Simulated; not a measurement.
Reactions of `C[S][GeH]([F])[Cl]`.

Program: an electronic-structure code. Geometries: PBE0-D4/def2-TZVP. ΔE: electronic, gas phase. CBS: MP2 limit from def2 TZ/QZ plus the TZ coupled-cluster correction, frozen cores. This one scheme is used for every species, atoms too. For atomizations the MP2-based limit and the directly extrapolated one differ by several kJ/mol either way, and by 10 to 25 for some Ge, Se and Sn compounds, so smaller differences from it don't rank the levels. DFT in def2-TZVPP. B3LYP here is the variant with VWN-RPA as its local correlation; programs differ in this. No spin–orbit coupling; open shells (•) take unrestricted orbitals. Spin–orbit coupling would lower the free atoms: a little for C, Cl, F, S; clearly for Ge. Bonds to Ge are less sure, by a few kJ/mol each and by 10 to 20 or more in all where they break to atoms, as the def2 sets lack core-valence functions. Scalar relativity is left out up to krypton. One conformer a species, not always the lowest.

```json
{"reaction": "`C[S][GeH]([F])[Cl]` + `BN[SiH2]O` → `BN[SiH2]OC` + `[F][GeH]([SH])[Cl]`", "PBE-D4 (eV)": "0.49", "B3LYP-D4 (eV)": "0.44", "ωB97M-V (eV)": "0.46", "HF/CBS(def2) (eV)": "0.31", "CCSD(T)/CBS(def2) (eV)": "0.50"}
{"reaction": "`C[S][GeH]([F])[Cl]` → C• + Cl• + F• + Ge• + 4 H• + S•", "PBE-D4 (eV)": "31.79", "B3LYP-D4 (eV)": "30.96", "ωB97M-V (eV)": "31.29", "HF/CBS(def2) (eV)": "22.58", "CCSD(T)/CBS(def2) (eV)": "31.34"}
{"reaction": "`C[S][GeH]([F])[Cl]` + H₂ → `C[S][GeH2][Cl]` + H–F", "PBE-D4 (eV)": "0.43", "B3LYP-D4 (eV)": "0.46", "ωB97M-V (eV)": "0.44", "HF/CBS(def2) (eV)": "0.41", "CCSD(T)/CBS(def2) (eV)": "0.37"}
{"reaction": "`C[S][GeH]([F])[Cl]` + NH₃ → `[NH2][GeH]([F])[Cl]` + CH₃SH", "PBE-D4 (eV)": "0.38", "B3LYP-D4 (eV)": "0.32", "ωB97M-V (eV)": "0.27", "HF/CBS(def2) (eV)": "0.13", "CCSD(T)/CBS(def2) (eV)": "0.29"}
{"reaction": "`C[S][GeH]([F])[Cl]` → Cl• + `C[S][GeH][F]`•", "PBE-D4 (eV)": "4.20", "B3LYP-D4 (eV)": "4.06", "ωB97M-V (eV)": "4.31", "HF/CBS(def2) (eV)": "3.23", "CCSD(T)/CBS(def2) (eV)": "4.40"}
{"reaction": "`C[S][GeH]([F])[Cl]` + `C=N` → `C=[N][GeH]([F])[Cl]` + CH₃SH", "PBE-D4 (eV)": "0.41", "B3LYP-D4 (eV)": "0.36", "ωB97M-V (eV)": "0.36", "HF/CBS(def2) (eV)": "0.26", "CCSD(T)/CBS(def2) (eV)": "0.36"}
{"reaction": "`C[S][GeH]([F])[Cl]` + H–F → `C[S][GeH]([F])[F]` + HCl", "PBE-D4 (eV)": "0.12", "B3LYP-D4 (eV)": "0.08", "ωB97M-V (eV)": "0.07", "HF/CBS(def2) (eV)": "-0.04", "CCSD(T)/CBS(def2) (eV)": "0.12"}
{"reaction": "`C[S][GeH]([F])[Cl]` → `[CH2]` (triplet) + `[F][GeH]([SH])[Cl]`", "PBE-D4 (eV)": "4.47", "B3LYP-D4 (eV)": "4.33", "ωB97M-V (eV)": "4.40", "HF/CBS(def2) (eV)": "2.82", "CCSD(T)/CBS(def2) (eV)": "4.39"}
{"reaction": "`C[S][GeH]([F])[Cl]` → `[F][Ge][Cl]` + CH₃SH", "PBE-D4 (eV)": "0.81", "B3LYP-D4 (eV)": "0.73", "ωB97M-V (eV)": "0.84", "HF/CBS(def2) (eV)": "0.82", "CCSD(T)/CBS(def2) (eV)": "0.93"}
{"reaction": "`C[S][GeH]([F])[Cl]` + CH₄ → `C[S][GeH]([CH3])[Cl]` + H–F", "PBE-D4 (eV)": "0.78", "B3LYP-D4 (eV)": "0.85", "ωB97M-V (eV)": "0.81", "HF/CBS(def2) (eV)": "0.99", "CCSD(T)/CBS(def2) (eV)": "0.69"}
```

Largest T1 diagnostic: 0.015, for `C[S][GeH][F]`•.

Wall-clock times of runs on species here (2 to 13 atoms): PBE-D4/def2-TZVPP single point (19 runs), 0.1 to 5 s each on 2 to 4 threads, plus one NVIDIA H100 GPU for one of the runs; PBE0-D4/def2-TZVPP single point (19 runs), 0.05 to 7 s each on 2 to 4 threads, plus one NVIDIA H100 GPU for one of the runs; B97M-V/def2-TZVPP single point (18 runs), 0.15 to 15 s each on 2 to 4 threads, plus one NVIDIA H100 GPU for one of the runs; wB97M-V/def2-TZVPP single point (19 runs), 0.15 to 23 s each on 2 to 4 threads, plus one NVIDIA H100 GPU for one of the runs; PBE0-D4/def2-TZVP relaxation (19 runs), 0.15 s to 1.7 min each on 2 to 4 threads, plus one NVIDIA H100 GPU for 2 of the runs; PBE0-D4/def2-TZVP vibrational analysis (18 runs), 0.15 s to 4.4 min each on 2 to 4 threads, plus one NVIDIA H100 GPU for 2 of the runs. They ran on various AMD EPYC, Arm Neoverse and Intel Xeon processors (where recorded). Some hosts and some GPUs were shared, and the program was a development build.
